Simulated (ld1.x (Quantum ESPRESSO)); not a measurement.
**Transferability test, ultrasoft potential for lanthanum**

ld1.x (Quantum ESPRESSO) 7.5 input, shortened:

```
&input
   title='La', zed=57., rel=1, dft='PZ', iswitch=3,
   config='[Xe] 4f0 5d1.5 6s1.5 6p0'
 /
 &inputp
   pseudotype=3, tm=.true., lloc=-1, rcloc=2.95,
   nlcc=.true., new_core_ps=.true., rcore=2.00,
   which_augfun='PSQ', rmatch_augfun_nc=.true.
 /
8
5S  1  0   2.00   0.00  2.15  2.60  0.0
6S  2  0   1.50   0.00  2.15  2.60  0.0
5P  2  1   6.00   0.00  3.20  3.75  0.0
6P  3  1   0.00   0.00  3.20  3.75  0.0
5D  3  2   1.50   0.00  2.60  3.35  0.0
5D  3  2   0.00   1.70  2.60  3.35  0.0
4F  4  3   0.00   0.00  1.55  2.05  0.0
4F  4  3   0.00   1.15  1.55  2.05  0.0
 &test
   configts(1)='4f0 5s2 5p6 5d1.5 6s1.5 6p0'
 /
```

Energies are relative to the spin-unpolarised reference configuration 4f0 5s2 5p6 5d1.5 6s1.5 6p0; without spin polarisation the order of configurations can differ from experiment. Not all tests gave a result: test run stopped at test 4 of 9 (negative rho).

Its overlap operator is not positive definite in a basis up to 400 Ry (lowest eigenvalue p -2.95), so the file is unfit for use: the generalised eigenproblem breaks down once the basis is large enough, and its test numbers describe a broken file.

```
  valence configuration  charge  ΔE all-electron (eV)  error AE − PS (meV)
4f0 5s2 5p6 5d1 6s2 6p0       0                -0.362                 -1.6
4f0 5s2 5p6 5d1 6s1 6p0      +1                 5.801                 -6.9
4f0 5s2 5p6 5d1 6s0 6p0      +2                16.953                  -26
```

Levels in the configuration 4f0 5s2 5p6 5d1 6s1 6p0:

| level | all-electron (eV) | pseudo (eV) |
| --- | --- | --- |
| 5s | -44.958 | -45.041 |
| 5p | -28.339 | -28.417 |
| 5d | -8.691 | -8.722 |
| 6s | -8.603 | -8.612 |

The ghost test of this file was not conclusive.

Cost: the calculation behind this took 1.5 s of wall time on one thread (processor not recorded).
